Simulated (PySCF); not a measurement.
Isomers of C6H9ClO2.

All values: PBE0/pcSseg-1 (PySCF) at GFN2-xTB geometries, gas phase, one conformer each.

Problem. Rank by HOMO energy, lowest first.
A. `[CH3:1][O:2][C@@:3]1([CH3:4])[CH2:5][C@@H:6]1[C:7](=[O:8])[Cl:9]` with C1–O2–C3–C4 58°, C5–C6–C7–O8 -19°
B. `[CH3:1][O:2][C@@H:3]1[CH2:4][C@:5]1([CH3:6])[C:7](=[O:8])[Cl:9]` with C1–O2–C3–C4 152°, C4–C5–C7–O8 -16°
C. `[CH3:1][O:2]/[C:3]([CH3:4])=[C:5](\[CH3:6])[C:7](=[O:8])[Cl:9]` with C1–O2–C3–C4 -1°, C3–C5–C7–O8 4°
D. `[CH3:1][CH2:2]/[C:3](=[CH:4]/[O:5][CH3:6])[C:7](=[O:8])[Cl:9]` with C1–C2–C3–C4 95°, C3–C4–O5–C6 -177°, C2–C3–C7–O8 -5°
E. `[CH3:1][C:2](=[O:3])[O:4][CH2:5][CH2:6]/[CH:7]=[CH:8]\[Cl:9]` with C1–C2–O4–C5 180°, C2–O4–C5–C6 84°, O4–C5–C6–C7 61°, C5–C6–C7–C8 117°

Solution. A (-7.74 eV), B (-7.61 eV), E (-7.35 eV), D (-7.18 eV), C (-6.93 eV).

Problem. Rank by LUMO energy, lowest first.
A. `[CH3:1][O:2][C:3]1([C:4](=[O:5])[Cl:6])[CH2:7][CH2:8][CH2:9]1` with C1–O2–C3–C4 -67°, O2–C3–C4–O5 144°, O2–C3–C7–C8 126°, C3–C7–C8–C9 -11°, C7–C8–C9–C3 11°, O2–C3–C9–C8 -131°
B. `[CH3:1][C:2](=[O:3])[O:4][CH2:5][CH2:6]/[CH:7]=[CH:8]\[Cl:9]` with C1–C2–O4–C5 180°, C2–O4–C5–C6 84°, O4–C5–C6–C7 61°, C5–C6–C7–C8 117°
C. `[CH3:1][CH2:2]/[C:3](=[CH:4]/[O:5][CH3:6])[C:7](=[O:8])[Cl:9]` with C1–C2–C3–C4 95°, C3–C4–O5–C6 -177°, C2–C3–C7–O8 -5°
D. `[CH3:1][O:2][C@H:3]1[CH2:4][C@@H:5]([C:6](=[O:7])[Cl:8])[CH2:9]1` with C1–O2–C3–C4 180°, C4–C5–C6–O7 106°, O2–C3–C4–C5 130°, C3–C4–C5–C6 -129°, C4–C5–C9–C3 10°, O2–C3–C9–C5 -126°
E. `[CH2:1]=[C:2]([CH2:3][Cl:4])[O:5][C:6](=[O:7])[CH2:8][CH3:9]` with C1–C2–C3–Cl4 -99°, C1–C2–O5–C6 28°, C2–O5–C6–O7 -1°, O5–C6–C8–C9 -169°
F. `[CH3:1][O:2]/[C:3]([CH3:4])=[C:5](\[CH3:6])[C:7](=[O:8])[Cl:9]` with C1–O2–C3–C4 -1°, C3–C5–C7–O8 4°

Solution. C (-1.61 eV), F (-1.46 eV), A (-1.18 eV), D (-0.97 eV), E (-0.74 eV), B (-0.06 eV).

Problem. Rank by the lowest Hirshfeld charge on any atom, lowest value first.
A. `[CH3:1][CH2:2]/[C:3](=[CH:4]/[O:5][CH3:6])[C:7](=[O:8])[Cl:9]` with C1–C2–C3–C4 95°, C3–C4–O5–C6 -177°, C2–C3–C7–O8 -5°
B. `[CH3:1][CH2:2]/[C:3](=[CH:4]/[C:5](=[O:6])[Cl:7])[O:8][CH3:9]` with C1–C2–C3–C4 1°, C3–C4–C5–O6 0°, C2–C3–O8–C9 0°
C. `[CH3:1][O:2][C:3]1([C:4](=[O:5])[Cl:6])[CH2:7][CH2:8][CH2:9]1` with C1–O2–C3–C4 -67°, O2–C3–C4–O5 144°, O2–C3–C7–C8 126°, C3–C7–C8–C9 -11°, C7–C8–C9–C3 11°, O2–C3–C9–C8 -131°
D. `[CH3:1][C:2](=[O:3])[O:4][CH2:5][CH2:6]/[CH:7]=[CH:8]\[Cl:9]` with C1–C2–O4–C5 180°, C2–O4–C5–C6 84°, O4–C5–C6–C7 61°, C5–C6–C7–C8 117°

Solution. D (-0.257 e), B (-0.225 e), A (-0.213 e), C (-0.192 e).

All values together:

```tsv
SMILES	μ (D)	HOMO (eV)	LUMO (eV)	lowest IAO charge (e)	highest IAO charge (e)	lowest Hirshfeld charge (e)	highest Hirshfeld charge (e)
CO[C@@H]1C[C@]1(C)C(=O)Cl	3.75	-7.61	-0.90	-0.420 (C)	+0.357 (C)	-0.199 (O)	+0.174 (C)
CC(=O)OCC/C=C\Cl	2.34	-7.35	-0.06	-0.476 (C)	+0.526 (C)	-0.257 (O)	+0.219 (C)
C=C(CCl)OC(=O)CC	2.57	-7.57	-0.74	-0.439 (O)	+0.528 (C)	-0.224 (O)	+0.228 (C)
COC1(C(=O)Cl)CCC1	2.57	-7.74	-1.18	-0.375 (O)	+0.334 (C)	-0.192 (O)	+0.177 (C)
CO/C(C)=C(\C)C(=O)Cl	5.89	-6.93	-1.46	-0.463 (C)	+0.341 (C)	-0.216 (O)	+0.157 (C)
CO[C@@]1(C)C[C@@H]1C(=O)Cl	3.00	-7.74	-1.02	-0.447 (C)	+0.363 (C)	-0.201 (O)	+0.177 (C)
CC/C(=C/OC)C(=O)Cl	6.00	-7.18	-1.61	-0.415 (C)	+0.343 (C)	-0.213 (O)	+0.158 (C)
CO[C@H]1C[C@@H](C(=O)Cl)C1	3.88	-7.58	-0.97	-0.385 (O)	+0.371 (C)	-0.193 (O)	+0.189 (C)
CC/C(=C/C(=O)Cl)OC	7.16	-7.24	-1.38	-0.417 (C)	+0.360 (C)	-0.225 (O)	+0.150 (C)
```

Conformers: `[CH3:1][O:2][C@@H:3]1[CH2:4][C@:5]1([CH3:6])[C:7](=[O:8])[Cl:9]` with C1–O2–C3–C4 152°, C4–C5–C7–O8 -16°; `[CH3:1][C:2](=[O:3])[O:4][CH2:5][CH2:6]/[CH:7]=[CH:8]\[Cl:9]` with C1–C2–O4–C5 180°, C2–O4–C5–C6 84°, O4–C5–C6–C7 61°, C5–C6–C7–C8 117°; `[CH2:1]=[C:2]([CH2:3][Cl:4])[O:5][C:6](=[O:7])[CH2:8][CH3:9]` with C1–C2–C3–Cl4 -99°, C1–C2–O5–C6 28°, C2–O5–C6–O7 -1°, O5–C6–C8–C9 -169°; `[CH3:1][O:2][C:3]1([C:4](=[O:5])[Cl:6])[CH2:7][CH2:8][CH2:9]1` with C1–O2–C3–C4 -67°, O2–C3–C4–O5 144°, O2–C3–C7–C8 126°, C3–C7–C8–C9 -11°, C7–C8–C9–C3 11°, O2–C3–C9–C8 -131°; `[CH3:1][O:2]/[C:3]([CH3:4])=[C:5](\[CH3:6])[C:7](=[O:8])[Cl:9]` with C1–O2–C3–C4 -1°, C3–C5–C7–O8 4°; `[CH3:1][O:2][C@@:3]1([CH3:4])[CH2:5][C@@H:6]1[C:7](=[O:8])[Cl:9]` with C1–O2–C3–C4 58°, C5–C6–C7–O8 -19°; `[CH3:1][CH2:2]/[C:3](=[CH:4]/[O:5][CH3:6])[C:7](=[O:8])[Cl:9]` with C1–C2–C3–C4 95°, C3–C4–O5–C6 -177°, C2–C3–C7–O8 -5°; `[CH3:1][O:2][C@H:3]1[CH2:4][C@@H:5]([C:6](=[O:7])[Cl:8])[CH2:9]1` with C1–O2–C3–C4 180°, C4–C5–C6–O7 106°, O2–C3–C4–C5 130°, C3–C4–C5–C6 -129°, C4–C5–C9–C3 10°, O2–C3–C9–C5 -126°; `[CH3:1][CH2:2]/[C:3](=[CH:4]/[C:5](=[O:6])[Cl:7])[O:8][CH3:9]` with C1–C2–C3–C4 1°, C3–C4–C5–O6 0°, C2–C3–O8–C9 0°.

Time and hardware: 9 timed runs behind this (PBE0/pcSseg-1 NMR shielding; inputs of 18 atoms) needed 29 s to 2.4 min of wall time each (median 38 s), on one thread of various AMD EPYC and Arm Neoverse processors (where recorded). Some hosts were shared with other jobs, which can slow a run.
